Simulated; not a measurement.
Si(amdMe)2 (C8H18N4Si): single points at one geometry.

```yaml
crystal:
  periodic: [false, false, false]
  atoms:
    - {symbol: Si, position_ang: [-0.731510, -0.956154, -0.000564]}
    - {symbol: N, position_ang: [-0.278802, -0.421994, 1.992373]}
    - {symbol: C, position_ang: [-0.864266, -0.434200, 3.305897]}
    - {symbol: C, position_ang: [0.991145, -0.711505, 1.731667]}
    - {symbol: C, position_ang: [2.091617, -0.933869, 2.729487]}
    - {symbol: N, position_ang: [1.123483, -0.899123, 0.403936]}
    - {symbol: C, position_ang: [2.343208, -1.173730, -0.302481]}
    - {symbol: H, position_ang: [-0.662965, -1.365769, 3.886655]}
    - {symbol: H, position_ang: [-1.965966, -0.346976, 3.213401]}
    - {symbol: H, position_ang: [-0.522699, 0.423673, 3.932153]}
    - {symbol: H, position_ang: [2.246458, -2.021247, 2.903660]}
    - {symbol: H, position_ang: [1.859321, -0.461945, 3.702282]}
    - {symbol: H, position_ang: [3.051835, -0.524083, 2.358387]}
    - {symbol: H, position_ang: [2.107466, -1.306557, -1.375318]}
    - {symbol: H, position_ang: [2.859157, -2.097787, 0.049538]}
    - {symbol: H, position_ang: [3.075242, -0.335824, -0.230775]}
    - {symbol: N, position_ang: [-0.332940, -0.377473, -1.992637]}
    - {symbol: C, position_ang: [-0.186839, -0.943086, -3.306704]}
    - {symbol: C, position_ang: [-0.945140, 0.771996, -1.731380]}
    - {symbol: C, position_ang: [-1.447581, 1.776106, -2.729127]}
    - {symbol: N, position_ang: [-1.161788, 0.849442, -0.403664]}
    - {symbol: C, position_ang: [-1.749894, 1.952533, 0.303133]}
    - {symbol: H, position_ang: [-1.132182, -0.971977, -3.899202]}
    - {symbol: H, position_ang: [0.164570, -1.990883, -3.214009]}
    - {symbol: H, position_ang: [0.569918, -0.400800, -3.921712]}
    - {symbol: H, position_ang: [-2.534833, 1.632372, -2.913485]}
    - {symbol: H, position_ang: [-0.922178, 1.683780, -3.697910]}
    - {symbol: H, position_ang: [-1.315306, 2.809645, -2.352591]}
    - {symbol: H, position_ang: [-1.809797, 1.691784, 1.376738]}
    - {symbol: H, position_ang: [-2.779959, 2.201719, -0.044628]}
    - {symbol: H, position_ang: [-1.138796, 2.881931, 0.226889]}
basis:
  gaussian: {orbitals: def2-TZVP, fitting: {mean_field: def2-universal-jkfit}, initial_orbitals: start.molden}
hamiltonian: {xc: {name: B3LYP}, dispersion: d4}
scf: {omitted_lower_state_checks: [starts]}
output: {orbitals: {seedname: orbitals}}
```

The file start.molden holds the orbitals of an earlier run on this structure, at another level or in another basis.

```sh
$ dft run in.yaml --threads 2 --pin off --events-out ev --progress --plain --max-ram 32768MiB --backend cuda --devices 0, --max-vram 18GiB
```

Output, abridged:

```
Functional definition: B3LYP
1360 factors; integrals over basis functions are off by at most 4.0e-1 eV
mean field evaluation 1: about -22433.7165 eV, gradient 1.2e1 eV
mean field evaluation 2: about -22433.9260 eV, gradient 1.6e-1 eV
mean field evaluation 4: about -22433.9173 eV, gradient 1.2e-4 eV
mean field -22433.91728018 eV, -824.4312537914 hartree, gradient 1.8e-5 eV, S^2 0.000000; 0 other end points of the search recorded, 0 dependent functions left out
reference -22433.91773384 eV, -824.4312704630 hartree; 54, 54 occupied and 463, 463 virtual orbitals, 1360 factors
Total energy: -22435.42248122 eV, -824.4865689094 hartree
Checks for a lower state left out: starts
```

Hardware: 2 threads of AMD EPYC 7R13 on a shared host and a share (18 GiB) of an NVIDIA H100 80GB HBM3. Wall time 8.5 s.

As the first input, with `gaussian: {orbitals: def2-SVP, initial_orbitals: start.molden}`, `hamiltonian: {xc: pbe0, dispersion: d4}` (abridged; 7 s):

```
Functional definition: PBE0
mean field -22394.35359099 eV, -822.9773150309 hartree, gradient 9.6e-6 eV, S^2 0.000000
Total energy: -22395.18490428 eV, -823.0078652308 hartree
Checks for a lower state left out: starts
```

As the first input, with `gaussian: {orbitals: def2-TZVP, initial_orbitals: start.molden}`, `hamiltonian: {xc: pbe}`, `correlation: {method: rpa}` and without the key `output` (abridged; 14 s):

```
Functional definition: PBE
mean field -22410.62371788 eV, -823.5752311658 hartree, gradient 1.5e-6 eV, S^2 0.000000
17 core orbitals not correlated: weight in the atoms' cores, before any rotation towards them, 1.000 or more for the frozen orbitals, at most 0.000 for the correlated occupied ones
Total energy: -22417.96853170 eV, -823.8451480953 hartree
Checks for a lower state left out: starts
```

Geometry: PBE-D4/def2-SVP.

B3LYP takes the VWN-RPA correlation. Correlated methods freeze 17 core orbitals. Single mean-field runs in def2-TZVP are fitted with def2-universal-jkfit.
